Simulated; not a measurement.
Reaction (formal exchange of groups at a B–S bond): `BSBS` + `O=[CH][GeH3]` → `[BH2][GeH2][CH]=O` + `SBS`

Computed with an electronic-structure code on PBE0-D4/def2-TZVP structures; ΔE is electronic, products minus reactants. CCSD(T)/CBS is the MP2 limit (def2-TZVPP, def2-QZVPP) plus CCSD(T) − MP2 in def2-TZVPP, frozen cores. Functionals use def2-TZVPP. B3LYP here is the variant with VWN-RPA as its local correlation; programs differ in this. HSE06 is defined as in plane-wave codes. For Ge outer-core shells are correlated without core-valence functions, which leaves a few kJ/mol of doubt a bond. Scalar relativity is left out up to krypton. Each species was taken in one conformer, which may not be the lowest.

```csv
level,ΔE (kcal/mol),difference from CCSD(T)/CBS
LDA (SPW92),20.5,-0.1
PBE-D4,19.5,-1.1
revPBE-D4,19.6,-1.0
BLYP-D4,19.6,-1.0
r2SCAN-D4,20.1,-0.5
B97M-V,21.3,0.7
B3LYP-D4,20.5,-0.1
r2SCANh-D4,20.5,-0.1
HSE06-D4,20.5,-0.1
BHLYP-D4,21.1,0.5
CAM-B3LYP-D4,21.1,0.5
ωB97X-V,20.8,0.2
ωB97M-V,21.3,0.7
B2PLYP,21.2,0.6
PBE-QIDH,21.5,0.9
PBE,19.4,-1.2
revPBE,18.9,-1.7
BLYP,19.3,-1.3
r2SCAN,20.1,-0.5
PBE0,20.4,-0.2
B3LYP,20.3,-0.3
r2SCAN0,20.9,0.3
HSE06,20.4,-0.2
BHLYP,21.0,0.4
CAM-B3LYP,21.0,0.4
LC-ωPBE,20.7,0.1
RPA@PBE/def2-TZVPP,20.6,0.0
HF/def2-SVP,21.7,1.1
MP2/def2-SVP,24.4,3.8
CCSD/def2-SVP,22.6,2.0
CCSD(T)/def2-SVP,23.0,2.4
HF/def2-TZVPP,20.8,0.2
MP2/def2-TZVPP,22.4,1.8
SCS-MP2/def2-TZVPP,21.7,1.1
CCSD(T)/def2-TZVPP,20.7,0.1
MP2/def2-QZVPP,22.4,1.8
SCS-MP2/def2-QZVPP,21.8,1.2
HF/CBS(def2),21.1,0.5
MP2/CBS(def2),22.3,1.7
CCSD/CBS(def2),20.2,-0.4
CCSD(T)/CBS,20.6,0
```

(1) What do rigid-rotor, harmonic-oscillator terms from PBE0-D4/def2-TZVP frequencies (298.15 K, 1 bar) make of the CCSD(T)/CBS value? (An estimate is asked.)

Largest T1 diagnostic among the species: 0.016.

Results:

(1) The program gave: ΔZPE = -0.4 kcal/mol, ΔH = +20.5 kcal/mol, ΔS = 11 J/(mol·K), ΔG = +19.7 kcal/mol. Modes under 50 cm⁻¹ make the entropy rough.

Leaving LDA and LC-ωPBE aside and taking each functional with its dispersion term where it has one, the values spread over 2.0 kcal/mol, from PBE-D4 to PBE-QIDH. LDA lies +1.1 kcal/mol from PBE without D4. From PBE to PBE0 (25 % exact exchange), in def2-TZVPP and without D4, ΔE moves by +1.0 kcal/mol.

CCSD(T)/CBS has its own doubt, a few kJ/mol and more with outer-core shells, so smaller differences from it don't rank the levels.

Wall-clock times of runs on species here (6 to 9 atoms): BLYP-D4/def2-TZVPP single point (4 runs), 1.7 to 2.8 s each; PBE0-D4/def2-TZVPP single point (4 runs), 2.2 to 3.6 s each; BHLYP-D4/def2-TZVPP single point (4 runs), 2.3 to 3.9 s each; r2SCANh-D4/def2-TZVPP single point (4 runs), 3.7 to 6.5 s each; wB97M-V/def2-TZVPP single point (4 runs), 8.5 to 15 s each; PBE0-D4/def2-TZVP vibrational analysis (4 runs), 46 s to 2.4 min each. They ran on 2 to 4 threads of Intel Xeon Platinum 8124M or Intel Xeon Platinum 8259CL (where recorded). Some hosts were shared, and the program was a development build.
